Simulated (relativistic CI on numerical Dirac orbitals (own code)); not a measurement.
Radial Dirac CI calculation of Ba XVII.

Command:

```sh
python run_levels.py task.json out
```

Input:

```
atom Ba  Z=56  charge=16  electrons=40
nucleus A=138  rms_radius_fm=4.8378
hamiltonian dirac-coulomb  breit=on  qed=off  c_scale=2
orbitals kli  potential=per-configuration
slater_scale 1
correlation none
mixing on
grid step=0.0125 r_max=8.8
scf mixing=0.4 start=green max_iterations=20 tolerance=2e-08 node_fill=0.05
configurations
  [Kr] 4d4
  [Ar] 3d10 4s2 4p5 4d5
end
```

Output:

```
SCF 1: [Kr] 4d4
 iter      energy (Ha)   residual   last orbital (Ha)
    1     -7754.819745   4.75e+00    -27.53572
    2     -7825.813196   2.37e+00    -20.75441
    3     -7848.134768   1.72e-01    -15.52202
    4     -7848.238160   9.65e-02    -15.72867
    5     -7848.267052   2.54e-03    -15.48268
    6     -7848.267205   3.31e-04    -15.48055
    7     -7848.267218   4.00e-05    -15.47966
    8     -7848.267218   1.33e-06    -15.47957
    9     -7848.267218   2.53e-06    -15.47957
   10     -7848.267218   1.37e-08    -15.47957
SCF 2: [Ar] 3d10 4s2 4p5 4d5
 iter      energy (Ha)   residual   last orbital (Ha)
    1     -7750.341840   4.77e+00    -27.53572
    2     -7822.170434   2.37e+00    -20.72254
    3     -7844.592148   1.75e-01    -15.49255
    4     -7844.699770   9.48e-02    -15.70616
    5     -7844.726797   3.22e-03    -15.46228
    6     -7844.726951   2.80e-04    -15.45918
    7     -7844.726966   5.70e-06    -15.45787
    8     -7844.726966   4.39e-06    -15.45788
    9     -7844.726966   3.79e-07    -15.45787
   10     -7844.726966   1.90e-08    -15.45787
orbital energies (Ha): 3p3/2 -51.3040  3d3/2 -42.3199  3d5/2 -42.1731  4s -20.8010  4p1/2 -18.9228  4p3/2 -18.7725  4d3/2 -15.5109  4d5/2 -15.4796
configuration averages (Ha): Dirac-Coulomb, Breit, QED
  4p6 4d4                      -7848.267218    1.573390    0.000000
  4p5 4d5                      -7844.726966    1.570600    0.000000
levels: no., configuration, term, J, E (cm-1), weight
   1 4p6 4d4                5D   0                0.0  0.98
   2 4p6 4d4                5D   1              927.2  0.99
   3 4p6 4d4                5D   2             2526.9  0.99
   4 4p6 4d4                5D   3             4572.2  0.99
   5 4p6 4d4                5D   4             6919.8  0.99
   6 4p6 4d4                3P   0            39899.3  0.94
   7 4p6 4d4                3H   4            39925.6  0.87
   8 4p6 4d4                3H   5            42056.4  0.93
   9 4p6 4d4                3H   6            43882.7  0.97
  10 4p6 4d4                3P   1            44746.0  0.97
  11 4p6 4d4                3F   3            46440.0  0.60
  12 4p6 4d4                3F   2            47263.7  0.98
  13 4p6 4d4                3F   4            47786.3  0.68
  14 4p6 4d4                3P   2            51523.1  0.95
lowest total energy -7846.978170 Ha
end: converged
```

Against the reference input this run has: speed of light × 2, QED terms off, iteration limit 20. The reference run ends at -8030.778787 Ha with Breit and QED terms. With a changed speed of light or nuclear radius the levels are not those of the real ion, and the QED model is not rescaled.
